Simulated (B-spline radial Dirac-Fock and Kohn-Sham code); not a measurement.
**Electron momentum distribution of Bk¹²⁺: Compton profiles**

System: the Bk¹²⁺ ion, [Xe] 4f14 5d10 5f3 6s2 6p2.

The run's input, task.json:

```json
{"items": [{
  "Z": 97,
  "q": 12,
  "cfg": [[1, 0, 2], [2, 0, 2], [2, 1, 6], [3, 0, 2], [3, 1, 6], [3, 2, 10], [4, 0, 2], [4, 1, 6], [4, 2, 10], [4, 3, 14], [5, 0, 2], [5, 1, 6], [5, 2, 10], [5, 3, 3], [6, 0, 2], [6, 1, 2]],
  "A": 247,
  "rrms": 5.8153,
  "do": ["scatter"],
  "s": [0.0, 0.04, 0.06, 0.07, 0.08, 0.1, 0.13, 0.16, 0.2, 0.24, 0.3, 0.37, 0.46, 0.57, 0.7, 0.86, 1.06, 1.31, 1.62, 2.0, 2.47, 3.05, 3.77],
  "pz": [0, 0.1, 0.2, 0.3, 0.4, 0.5, 0.6, 0.8, 1.0, 1.2, 1.4, 1.6, 1.8, 2.0, 2.5, 3.0, 4.0, 5.0, 7.0, 10.0, 15.0, 20.0, 30.0, 40.0, 60.0, 100.0],
  "hv_scatter": [1000, 8047.8, 10000, 17479.3, 30000, 200000, 500000, 1000000]
}]}
```

Launch: `python xray_run.py task.json out`

Calculated with a radial finite-basis atomic code, using the impulse approximation on relativistic Hartree-Fock (Dirac-Fock) wave functions, averaged over the configuration. pz is in atomic units of momentum; subshell profiles are per electron, for a selection of subshells; open shells are spread over both j values by their weights.

```csv
pz,J total,J 3s1/2,J 3p1/2,J 6p1/2,J 6p3/2
0,6.747,0.0539,0.0313,0.267,0.291
0.2,6.714,0.0539,0.0313,0.267,0.291
0.3,6.673,0.0538,0.0313,0.267,0.291
0.4,6.617,0.0538,0.0313,0.266,0.289
0.5,6.546,0.0537,0.0313,0.264,0.285
0.6,6.464,0.0536,0.0313,0.260,0.280
0.8,6.268,0.0534,0.0313,0.246,0.261
1,6.046,0.0532,0.0313,0.224,0.230
1.2,5.815,0.0528,0.0313,0.194,0.190
1.4,5.590,0.0524,0.0313,0.159,0.148
1.6,5.377,0.0520,0.0313,0.124,0.108
1.8,5.179,0.0515,0.0313,0.0918,0.0760
2,4.992,0.0509,0.0313,0.0661,0.0531
2.5,4.530,0.0493,0.0313,0.0316,0.0300
3,4.037,0.0474,0.0312,0.0249,0.0284
4,3.092,0.0430,0.0310,0.0212,0.0186
5,2.463,0.0379,0.0305,0.00998,0.00662
7,1.825,0.0272,0.0288,0.00285,0.00326
10,1.168,0.0142,0.0239,0.00180,0.00123
15,0.5835,0.00501,0.0132,0.000301,0.000350
20,0.3365,0.00412,0.00539,0.000250,0.000205
30,0.1378,0.00272,0.00122,3.81e-05,2.71e-05
40,0.06706,0.000863,0.00111,1.70e-05,2.33e-05
60,0.02227,0.000133,0.000601,1.12e-05,8.69e-06
100,0.005451,9.35e-05,9.76e-05,1.87e-06,< 1e-6
```

J(0) = 6.747. The 6s1/2 subshell gives the largest part, 12 %.

Mean momentum ⟨p⟩ by subshell (a.u.): 1s1/2 124, 2s1/2 43.9, 2p1/2 56.7, 2p3/2 44.0, 3s1/2 21.5, 3p1/2 25.6, 3p3/2 21.8, 3d3/2 26.2, 3d5/2 25.1, 4s1/2 11.6, 4p1/2 13.0, 4p3/2 11.5, 4d3/2 13.0, 4d5/2 12.5, 4f5/2 13.8, 4f7/2 13.6, 5s1/2 5.98, 5p1/2 6.45, 5p3/2 5.75, 5d3/2 6.01, 5d5/2 5.81, 5f5/2 5.43, 5f7/2 5.35, 6s1/2 3.15, 6p1/2 3.31, 6p3/2 3.01.
